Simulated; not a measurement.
Reactions of CH7BGeSe (`B[CH2][GeH2][SeH]`).

Calculated with an electronic-structure code (gas phase, PBE0-D4/def2-TZVP geometries, no zero-point term in ΔE). CCSD(T)/CBS adds triple-zeta CCSD(T) − MP2 to the extrapolated MP2 energy (def2 sets, frozen cores). This one scheme is used for every species. DFT in def2-TZVPP. def2 core potentials past Kr. For Ge, I, Se outer-core shells are correlated without core-valence functions, which leaves a few kJ/mol of doubt a bond. Scalar relativity is left out up to krypton. One conformer a species, not always the lowest.

```csv
reaction,ωB97X-V (eV),HF/CBS(def2) (eV),CCSD/CBS(def2) (eV)
`B[CH2][GeH2][SeH]` + `[SiH3]S` → `S[SiH2][SeH]` + `B[CH2][GeH3]`,-0.04,0.02,-0.05
`B[CH2][GeH2][SeH]` + `[OH][Al]([F])[SH]` → `BC[O][Al]([F])[SH]` + `[GeH3][SeH]`,1.05,0.92,1.20
`B[CH2][GeH2][SeH]` + `C[NH][ZnH]` → `B[N](C)[ZnH]` + `[CH3][GeH2][SeH]`,-1.48,-1.50,-1.47
`B[CH2][GeH2][SeH]` + HI → `BI` + `[CH3][GeH2][SeH]`,-0.54,-0.62,-0.56
`B[CH2][GeH2][SeH]` + `FC1O[SiH2]1` → `FC1([SeH])O[SiH2]1` + `B[CH2][GeH3]`,1.03,1.19,1.09
`B[CH2][GeH2][SeH]` + `O=CO` → `O=C(O)[SeH]` + `B[CH2][GeH3]`,0.85,0.99,0.93
`B[CH2][GeH2][SeH]` + `C=CCN` → `C=C([SeH])CN` + `B[CH2][GeH3]`,0.85,1.09,0.91
`B[CH2][GeH2][SeH]` + `OPO` → `OP(O)[SeH]` + `B[CH2][GeH3]`,0.35,0.47,0.37
`B[CH2][GeH2][SeH]` + `[CH3][GeH2][CH3]` → `[CH3][GeH2][SeH]` + `B[CH2][GeH2][CH3]`,-0.04,0.00,-0.04
`B[CH2][GeH2][SeH]` + `B1N[SiH2]1` → `BN1B[SiH2]1` + `[CH3][GeH2][SeH]`,-0.73,-0.93,-0.73
```

(1) Give the CCSD(T)/CBS values in the same order. (Estimate.)

Largest T1 diagnostic: 0.016, for `O=CO`.

Answers

(1) The program gave: -0.05, 1.23, -1.48, -0.57, 1.05, 0.90, 0.87, 0.34, -0.05, -0.70 eV.

Wall-clock times of runs on species here (2 to 13 atoms): PBE0-D4/def2-TZVPP single point (24 runs), 0.35 to 5.5 s each; PBE0-D4/def2-TZVP vibrational analysis (19 runs), 3.6 s to 4.2 min each. They ran on 2 to 4 threads of various AMD EPYC, Arm Neoverse and Intel Xeon processors (where recorded). Some hosts were shared, so the times are rough. The program was a development build.
